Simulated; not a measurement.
PBE against PBE0 for NiO. Each level is taken at its own relaxed geometries (where no basis is named, def2-TZVP; DFT functionals carry a dispersion term only where D3 is named; B3LYP without a tag has the VWN-RPA local term).

The structure compared is the lowest at PBE0 among those that both levels reach and that pass the checks made (modes over 15 cm⁻¹, clear bonding, no singlet with degenerate open orbitals and, where defined, T1 under 0.022 for singlets or 0.03 for open shells and <S²> within 0.1 of the pure value). Its geometry at PBE:

```xyz
2

Ni     0.0429    -0.0291    -0.8137
O     -0.0429     0.0291     0.8137
```
Charge 0, spin multiplicity 3.

| quantity | B3LYP/6-31G* | PBE | r2SCAN | B3LYP (VWN5) | PBE0 |
|---|---|---|---|---|---|
| mean O–Ni bond of the triplet (Å) | 1.584 | 1.631 | 1.615 | 1.626 | [?] |
| highest mode of the triplet (cm⁻¹) | 961 | 839 | 878 | 862 | [?] |

Q: Estimate the withheld PBE0 values from the levels shown.

A: 
- mean O–Ni bond of the triplet (Å), PBE0: 1.613
- highest mode of the triplet (cm⁻¹), PBE0: 890

PBE − PBE0: mean O–Ni bond of the triplet (Å) +0.017; highest mode of the triplet (cm⁻¹) -50.

Open shells are unrestricted. Multiplicity 1 is left out (<S²> = 1.014 at PBE0). Multiplicity 5 is left out (unconverged or unlike at the two levels, or too high above the lowest end found). The multiplicity alone is fixed; the levels may sit in different spatial states. CCSD(T) was run as well, but none of its ends passes the checks.

PBE0 is itself an approximate functional, so these are differences between two approximations. Differences are taken before rounding.
Like structures have the same bonds, angles within 12° and torsions within 30°; open shells and d-metal species must also agree within 0.045 Å and 12 % in the top mode, and such a diatomic may not be both longer by over 0.015 Å and stiffer by over 3 % at one level, to screen out the grossest mismatches of electronic state.
Bonds are judged by distance (1.2 times the sum of covalent radii, 1.32 for bridging hydrogen, 1.5 where pieces are held stiffly; atoms across a flat four-ring of two O, N, S or halogen bridges, and doubly bridged s-block atoms, are not joined).
